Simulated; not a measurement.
All-electron atom: Am17+ in [Xe] 4f14 5d10. Method: scalar-relativistic Kohn-Sham, PBE, spin-unpolarised, spherical densities, point nucleus; computed with a radial shooting solver on a logarithmic mesh with Libxc functionals.

Normalised radial functions P(r) = r R(r), r in bohr:

```
   r/bohr * 4p, o 4d, + 5d (the largest magnitude, 2.04, reaches the edge; | marks zero, & curves that meet)
 0.001351                             &
 0.001547                             &
 0.001773                             &
 0.002015                             &*
 0.002309                             &*
 0.002645                             &*
 0.003006                             &*
 0.003444                             &*
 0.003946                             &*
 0.004521                             & *
 0.005138                             & *
 0.005886                             &  *
 0.006744                             &  *
 0.007726                             &   *
 0.008781                             &   *
  0.01006                             &    *
  0.01153                             +o    *
  0.01321                             +o     *
  0.01501                             +o      *
   0.0172                             |&       *
   0.0197                             |+o       *
  0.02239                             |+o        *
  0.02565                             | +o       *
  0.02939                             | + o      *
  0.03367                             |  +  o    *
  0.03827                             |  +   o  *
  0.04384                             |   +  * o
  0.05023                             |   *+     o
  0.05755                             *     +     o
  0.06541                         *   |      +      o
  0.07494                    *        |      +       o
  0.08585                *            |      +        o
  0.09758             *               |      +       o
   0.1118             *               |    +       o
   0.1281               *             |  +     o
   0.1467                    *        +  o
   0.1668                          &* |
   0.1911                   o   +     |      *
   0.2189            o       +        |               *
   0.2508       o           +         |                      *
    0.285    o              +         |                         *
   0.3266   o                  +      |                          *
   0.3741     o                    +  |                       *
   0.4286         o                   |  +               *
   0.4872              o              |       +     *
   0.5582                   o         |        *   +
   0.6395                       o     |    *           +
   0.7268                         o   |  *              +
   0.8327                           o |*               +
    0.954                            o*             +
    1.093                             &         +
    1.242                             &      +
    1.423                             &   +
     1.63                             & +
    1.868                             &+
    2.123                             &
    2.432                             &
```

4p: eigenvalue -1514.4 eV, 2 radial nodes at r = 0.0581, 0.172 bohr, <r> = 0.328 bohr, 90 % of the charge inside 0.473 bohr. 4d: eigenvalue -1147.1 eV, 1 radial node at r = 0.157 bohr, <r> = 0.340 bohr, 90 % of the charge inside 0.501 bohr. 5d: eigenvalue -416.04 eV, 2 radial nodes at r = 0.149, 0.403 bohr, <r> = 0.773 bohr, 90 % of the charge inside 1.11 bohr.

The run behind this took 0.23 s on one thread (processor not recorded).
